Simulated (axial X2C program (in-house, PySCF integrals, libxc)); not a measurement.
**Spin–orbit effects down a group: molecules with S (ions), HF**

All values come from calculations with an in-house all-electron X2C program for linear molecules (integrals from PySCF), spin-free (one-electron X2C) or two-component (2c: spin–orbit coupling with atomic mean-field Coulomb and Gaunt terms, which also bring small scalar terms), in Dyall basis sets with cores contracted in-house; open shells are unrestricted.

Basis sets: Cs dyall-cv3z, Fr dyall-cv3z, H dyall-v3z, K dyall-cv3z, Li dyall-cv3z, Na dyall-cv3z, Rb dyall-cv3z, S dyall-av3z.

```tsv
molecule	spin-free state	Re (Å)	ωe (cm⁻¹)	De (eV)	2c state	Re 2c (Å)	ωe 2c (cm⁻¹)	De 2c (eV)
SH⁺	M_S = 1, Λ = 0	1.351	2709.8	2.66	Ω = 1	1.351	2709.3	2.65
LiS⁺	?	?	?	?	?	?	?	?
NaS⁺	M_S = 1, Λ = 0	2.903	169.5	0.49	Ω = 1	2.904	169.3	0.49
KS⁺	M_S = 1, Λ = 0	3.441	103.8	0.28	Ω = 1	3.442	103.6	0.28
RbS⁺	M_S = 1, Λ = 0	3.653	79.7	0.23	Ω = 1	3.654	79.5	0.23
CsS⁺	M_S = 1, Λ = 0	3.922	65.0	0.19	Ω = 1	3.923	64.8	0.18
FrS⁺	M_S = 1, Λ = 0	4.014	59.7	0.17	Ω = 1	4.014	59.5	0.17
```

Problem. Estimate the 2c Re and ωe of LiS⁺ as the mean of its neighbours in the table.

Solution. Re ≈ 2.127 Å, ωe ≈ 1439.3 cm⁻¹. The HF runs give the row below, so the estimate misses by -0.357 Å and 1099.4 cm⁻¹.

```csv
molecule,spin-free state,Re (Å),ωe (cm⁻¹),De (eV),2c state,Re 2c (Å),ωe 2c (cm⁻¹),De 2c (eV)
LiS⁺,"M_S = 1, Λ = 0",2.485,340.1,0.79,Ω = 1,2.485,339.9,0.79
```

Fragments in 2c: S+ + H, S + Li+, S + Na+, K+ + S, Rb+ + S, Cs+ + S, Fr+ + S. Each entry is the lowest single determinant of a limited PBE0 search at one distance. De goes to single-determinant-based atoms at the same level (for ions the charge split of lowest energy) and is withheld (n/a) where an atom does not fit its ground term or J level. Main or longest-lived isotopes. One determinant is a doubtful description, or other states lie close, for SH⁺, LiS⁺, NaS⁺, KS⁺, RbS⁺, CsS⁺, FrS⁺; these need not be ground states, and all values refer to the states named. Some open-shell Ω = 0 determinants are out of reach, so the Ω given for SH⁺, LiS⁺, NaS⁺, KS⁺, RbS⁺, CsS⁺, FrS⁺ need not be the lowest component. With several unpaired electrons the Ω given is that of one determinant, not necessarily of the lowest component. Some light 2c atoms are not at their ground J level, so De misses part of their lowering (0.04 eV or less).

Run times: 14 timed runs behind this (inputs of 2 atoms) took 0.37 to 9.4 s of wall time each (median 1.7 s), on one thread of various Arm Neoverse and Intel Xeon processors (where recorded). Some hosts were shared with other jobs, which can slow a run.
